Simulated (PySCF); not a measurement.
This PySCF input asks for the NMR shieldings of `C=C1[Se]CO[C@H]1CC(C)=O`, C7H10O2Se; the geometry comes from GFN2-xTB.

```python
import basis_set_exchange as bse
import numpy as np
from pyscf import gto, dft
from pyscf.prop import nmr

atoms = """
C     0.600927    2.189227   -0.269853
C     0.962361    0.978473    0.121175
Se    1.864986    0.588934    1.759847
C     1.920154   -1.282975    1.055552
O     0.816522   -1.403207    0.249710
C     0.733745   -0.314111   -0.646794
C    -0.616777   -0.355878   -1.364639
C    -1.778706    0.176661   -0.537045
C    -1.919788   -0.401000    0.840051
O    -2.533850    0.999262   -0.988042
H     0.078298    2.355047   -1.195366
H     0.810737    3.056460    0.332350
H     2.868504   -1.396222    0.510404
H     1.852889   -2.001392    1.871469
H     1.541433   -0.406822   -1.396418
H    -0.827137   -1.398301   -1.614767
H    -0.559322    0.218386   -2.290012
H    -1.734379   -1.470784    0.832046
H    -1.177897    0.061133    1.491083
H    -2.907848   -0.182213    1.236211
"""
names = dict.fromkeys(["C", "Se", "O", "H"], "pcSseg-1")
basis = {el: gto.basis.parse(bse.get_basis(n, elements=[el], fmt="nwchem")) for el, n in names.items()}
mol = gto.M(atom=atoms, basis=basis, charge=0, verbose=0)
mf = dft.RKS(mol, xc="PBE0")
mf.grids.level = 2
mf.grids.alignment = dft.numint.BLKSIZE   # the property module wants whole blocks of grid points
mf.conv_tol = 1e-9
mf.kernel()

calc = nmr.RKS(mf)   # GIAO
C = mf.mo_coeff
Co = C[:, mf.mo_occ > 0]
resp = mf.gen_response(singlet=True, hermi=2)
def vind(x):   # induced exchange potential for any number of trial vectors
    d = np.einsum("pi,xij,qj->xpq", C, 2 * x.reshape(-1, C.shape[1], Co.shape[1]), Co, optimize=True)
    return np.einsum("xpq,pi,qj->xij", resp(d - d.transpose(0, 2, 1)), C, Co, optimize=True).ravel()
mo1, _ = nmr.rhf.solve_mo1(calc, with_cphf=vind)
sigma = calc.kernel(mo1)
for i, s in enumerate(sigma):   # ppm
    w = np.linalg.eigvalsh((s + s.T) / 2)
    print("%2d %-2s iso %8.1f  s11 %8.1f  s22 %8.1f  s33 %8.1f" % (i, mol.atom_pure_symbol(i), w.mean(), *w))
```

Task: What does it print?

Result: 
```
 0 C  iso     71.6  s11    -38.1  s22     82.5  s33    170.4
 1 C  iso     22.7  s11    -68.0  s22     40.7  s33     95.6
 2 Se iso   1322.0  s11    836.7  s22   1227.1  s33   1902.2
 3 C  iso    108.8  s11     56.2  s22    106.4  s33    163.7
 4 O  iso    218.4  s11    138.7  s22    207.6  s33    308.8
 5 C  iso    100.7  s11     66.5  s22     94.3  s33    141.3
 6 C  iso    136.4  s11    119.6  s22    128.8  s33    160.7
 7 C  iso    -23.3  s11   -112.2  s22    -58.8  s33    101.2
 8 C  iso    153.3  s11    135.7  s22    140.7  s33    183.4
 9 O  iso   -354.5  s11   -935.3  s22   -433.2  s33    305.1
10 H  iso     26.1  s11     21.4  s22     25.3  s33     31.6
11 H  iso     26.0  s11     22.0  s22     24.3  s33     31.9
12 H  iso     26.2  s11     19.0  s22     25.6  s33     33.9
13 H  iso     26.1  s11     21.2  s22     24.7  s33     32.5
14 H  iso     27.2  s11     24.3  s22     24.9  s33     32.3
15 H  iso     28.7  s11     25.5  s22     27.5  s33     33.0
16 H  iso     29.1  s11     26.1  s22     27.4  s33     33.7
17 H  iso     29.5  s11     25.7  s22     30.1  s33     32.6
18 H  iso     29.3  s11     23.8  s22     29.5  s33     34.4
19 H  iso     29.9  s11     26.2  s22     27.5  s33     36.0
```

These numbers come from an equivalent density-fitted implementation of the same equations, which agrees with the script to about 0.01 ppm for H and up to a few tenths of a ppm for heavy atoms, so last digits may differ.

Relativistic effects, spin–orbit coupling among them, are left out; they matter for Se and for the light atoms bonded to it.

Size and cost of the density-fitted run: 244 basis functions, 53 s wall time on 1 thread of an Arm Neoverse V2, shared host; peak memory 1 GiB.
